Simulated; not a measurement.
A nudged elastic band was laid between two geometries of CH2BFO (6 atoms, charge 0, multiplicity 1).

Computed with RKS B3LYP-D4/def2-SVPD.

```yaml
movable_images: 5
climbing_image: yes
spring: 5.0 eV/Å²
optimiser: quadratic models (default)
start_path: through a guess of the saddle point
force_threshold: 0.03 eV/Å
iteration_limit: 60
end_points: relaxed
```

First end point:

```xyz
6
Properties=species:S:1:pos:R:3
F -1.454 0.010 -0.925
C -0.180 -0.281 -0.534
B 0.305 0.105 0.852
O 0.583 0.916 -0.177
H 0.312 -0.898 -1.289
H 0.476 0.084 2.026
```

Last end point:

```xyz
6
Properties=species:S:1:pos:R:3
F -2.263 0.353 -0.359
C -1.294 -0.501 -0.162
B 0.132 -0.042 0.180
O 1.136 0.011 -0.730
H 2.018 0.094 -0.353
H 0.312 0.021 1.379
```

**Question.** What changes between the two ends?

**Answer.** Bonds broken: C2–O4, C2–H5. Bonds formed: O4–H5.

**Question.** What energy profile does the band end with?

**Answer.** The forces met the threshold. The highest image is number 2 of 0 to 6, 2.75 eV above the first end and 0.89 eV above the last; the last end lies 1.86 eV above the first. The profile has 2 maxima (images 2, 5) with wells between them (image 3): this band takes more than one step, which may be the mechanism or a detour left from its start path. Neighbouring images differ by up to 1.7 eV, so the band resolves the path poorly. A vibrational analysis at the climbing image gives one clearly imaginary mode, 1588i cm⁻¹: a first-order saddle point. The orbitals stay closed-shell, which can raise the energy where a bond breaks towards radicals; this wasn't checked here.

| image | path coordinate (Å) | energy (eV) | C2–O4 (Å) | C2–H5 (Å) | O4–H5 (Å) |
| --- | --- | --- | --- | --- | --- |
| 0 | 0.00 | 0.00 | 1.46 | 1.09 | 2.15 |
| 1 | 0.66 | 1.02 | 1.80 | 1.09 | 1.84 |
| 2 | 1.33 | 2.75 | 2.00 | 1.41 | 1.19 |
| 3 | 2.05 | 2.00 | 2.39 | 2.30 | 0.97 |
| 4 | 2.77 | 2.03 | 2.60 | 2.93 | 0.95 |
| 5 | 3.49 | 2.14 | 2.39 | 3.18 | 0.96 |
| 6 | 4.21 | 1.86 | 2.55 | 3.37 | 0.96 |

**Question.** What is the geometry of the highest image?

**Answer.** 
```xyz
6
Properties=species:S:1:pos:R:3
F -1.716 0.032 -0.732
C -0.583 -0.591 -0.475
B 0.295 0.034 0.697
O 1.116 0.446 -0.279
H 0.627 -0.244 -1.122
H 0.304 0.259 1.865
```

Run time: 88 s on 2 threads of Intel(R) Xeon(R) Platinum 8488C (Sapphire Rapids), with other jobs on the host, peak memory 0.2 GiB.
